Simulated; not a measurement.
Cu IV, 26 electrons, occupied as [Ar] 3d8.

Calculated with a radial shooting solver on a logarithmic mesh with Libxc functionals: Dirac Kohn-Sham, PBE, spin-unpolarised, spherical densities, finite nucleus; open shells are shared between the two j in proportion to 2j + 1; Fermi nuclear charge, rms radius 3.8823 fm.

Energy parts (hartree):
total: -1652.37695
kinetic: 1681.13831
electron-nucleus: -3939.40445
Hartree: 672.14720
exchange-correlation: -66.25802

Orbitals (lengths in bohr, moments of r in powers of bohr; <r^-3> diverges for s and p1/2):
1s1/2: occ. 2; eigenvalue (hartree) -326.9028; <1/r> 29.16; <r^4> 0.00003438; <r^2> 0.003656
2s1/2: occ. 2; eigenvalue (hartree) -40.76876; <1/r> 6.359; <r^4> 0.007403; <r^2> 0.06521
2p1/2: occ. 2; eigenvalue (hartree) -35.92592; <1/r> 6.313; <r^4> 0.005329; <r^2> 0.05123
2p3/2: occ. 4; eigenvalue (hartree) -35.17296; <1/r> 6.172; <r^4> 0.005624; <r^2> 0.05278; <r^-3> 684.9
3s1/2: occ. 2; eigenvalue (hartree) -5.90380; <1/r> 2.020; <r^4> 0.5319; <r^2> 0.5738
3p1/2: occ. 2; eigenvalue (hartree) -4.39391; <1/r> 1.893; <r^4> 0.6835; <r^2> 0.6271
3p3/2: occ. 4; eigenvalue (hartree) -4.29637; <1/r> 1.860; <r^4> 0.7209; <r^2> 0.6440; <r^-3> 89.38
3d3/2: occ. 3.2; eigenvalue (hartree) -1.80458; <1/r> 1.534; <r^4> 2.022; <r^2> 0.9279; <r^-3> 9.220
3d5/2: occ. 4.8; eigenvalue (hartree) -1.79250; <1/r> 1.525; <r^4> 2.065; <r^2> 0.9378; <r^-3> 9.012

The highest occupied level is 3d5/2 at -48.776 eV. The density falls to 0.001 e/bohr^3 at r = 2.65 bohr.

The run behind this took 0.08 s on one thread of Arm Neoverse V2. The host was shared, so the time is rough.
